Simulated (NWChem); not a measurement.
```
                    SMILES          formula       geometry optimised at
-  -----------------------  ---------------  --------------------------
A             CC1COC(=O)O1           C4H6O3  B3LYP/6-31G* (spherical d)
B  C1[SiH2]C[SiH2]C[SiH2]1         C3H12Si3  B3LYP/6-31G* (spherical d)
C           Fc1cccc2ccoc12           C8H5FO               PBE0/def2-SVP
D                  CO[SiH]  CH4OSi, singlet               PBE0/def2-SVP
```

**Question.** Rank by solvation free energy in water, lowest first, as NWChem gives it at PBE/def2-SVP with SMD on gas-phase geometries. Flexible species stand in one conformer each, which need not be the lowest.

**Answer.** A (-6.6 kcal/mol), D (-0.7 kcal/mol), C (0.2 kcal/mol), B (2.5 kcal/mol)
